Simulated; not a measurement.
Q: The francium ion Fr49+, 38 electrons, occupied as [Kr] 4d2 (the NIST ground configuration). Method: scalar-relativistic Kohn-Sham, PBE, spin-unpolarised, spherical densities, point nucleus; computed with a radial shooting solver on a logarithmic mesh with Libxc functionals. Some entries of the table are withheld. Estimate them.

| orbital | occ. | eigenvalue (eV) | <r> (bohr) | r(max) (bohr) |
|---|---|---|---|---|
| 1s | 2 | -103933.1 | 0.01479 | 0.008942 |
| 2s | 2 | -21062.70 | 0.06214 | (1) |
| 2p | 6 | -18186.38 | 0.05714 | 0.04425 |
| 3s | 2 | -7000.299 | 0.1586 | (2) |
| 3p | 6 | (3) | 0.1610 | 0.1486 |
| 3d | 10 | -5441.174 | 0.1455 | 0.1209 |
| 4s | 2 | -3242.976 | (4) | 0.3142 |
| 4p | 6 | -2942.715 | 0.3324 | 0.3276 |
| 4d | 2 | -2648.095 | 0.3297 | (5) |

A: 
(1) 2s r(max) (bohr): 0.05248
(2) 3s r(max) (bohr): 0.1474
(3) 3p eigenvalue (eV): -6184.688
(4) 4s <r> (bohr): 0.3194
(5) 4d r(max) (bohr): 0.3213

Timing: the run behind this needed 0.12 s of wall time on one thread (processor not recorded).
